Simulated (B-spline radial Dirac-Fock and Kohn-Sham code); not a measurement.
Model: a relativistic independent-particle model: LDA orbitals of the hole state, radiative multipoles to third order, Auger rates from the Coulomb interaction with a continuum orbital, Dirac-Fock energies. Program: a radial atomic solver. Free neutral atoms.

Question: Order these holes by fluorescence yield, smallest first.
A. Re L2 (2p1/2)
B. Pm M4 (3d3/2)
C. Mc L3 (2p3/2)
D. Ni L3 (2p3/2)
E. La K (1s)

Answer: B (0.00362), D (0.00781), A (0.298), C (0.620), E (0.907).

Values without a named source are computed, but for edge energies of neutral atoms, which are taken from tables.
